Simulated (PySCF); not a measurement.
digermane (H6Ge2), singlet, geometry from GFN2-xTB. Base run: SVWN5/def2-SV(P) run with PySCF.

The PySCF input:
```python
from pyscf import gto, scf, dft

mol = gto.M(
    atom='''
Ge   -1.175476    0.120314   -0.016162
Ge    1.175476   -0.120314    0.016162
H    -1.839104   -0.708925   -1.072555
H    -1.621221    1.527222   -0.272930
H    -1.827153   -0.277103    1.272784
H     1.624809   -1.459762    0.514146
H     1.859378    0.882947    0.893518
H     1.803292    0.035622   -1.334963
''',
    basis='def2-sv(p)',
    charge=0,
    spin=0,
    verbose=3,
)

mf = dft.RKS(mol)
mf.xc = 'lda,vwn'
mf.kernel()
```

The base run was repeated with changes; each row names its change, and settings that it needs were set with it.

```
change                                                            ΔE vs base (eV)  <S^2>  SCF cycles        outcome
----------------------------------------------------------------  ---------------  -----  ----------  -------------
base                                                                         0.00  0.000           8      converged
charge = 1; multiplicity = 2; reference = restricted open-shell                 -      -          50  not converged
charge = -1; multiplicity = 2                                                2.26  0.750          10      converged
charge = -1; multiplicity = 2; reference = restricted open-shell                ?  0.750          21      converged
charge = 0; multiplicity = 3                                                 6.92  2.001          10      converged
reference = unrestricted                                                     0.00  0.000           8      converged
charge = 1; multiplicity = 4; reference = restricted open-shell                 -      -          50  not converged
charge = 1; multiplicity = 4                                                    -      -          25  not converged
charge = 2; multiplicity = 1                                                    -      -          50  not converged
charge = 0; multiplicity = 5                                                14.01  6.004          27      converged
charge = 0; multiplicity = 3; reference = restricted open-shell              6.94  2.000          16      converged
charge = 1; multiplicity = 2                                                    -      -          19  not converged
charge = 0; multiplicity = 5; reference = restricted open-shell                 -      -          50  not converged
```

### Question
What belongs in the gaps?

### Answer

- charge = -1; multiplicity = 2; reference = restricted open-shell, ΔE vs base (eV): 2.27

Open shells are given as the SCF converged; they aren't shown to be the lowest states, and a large step between rows can be another state.

All states are at the same geometry, so the differences are vertical. Another spin state of an ion may lie lower. Anions depend strongly on diffuse functions, and one that lies above the neutral species isn't bound at this level. A row whose <S^2> is well above S(S+1) is a mixture of spin states.
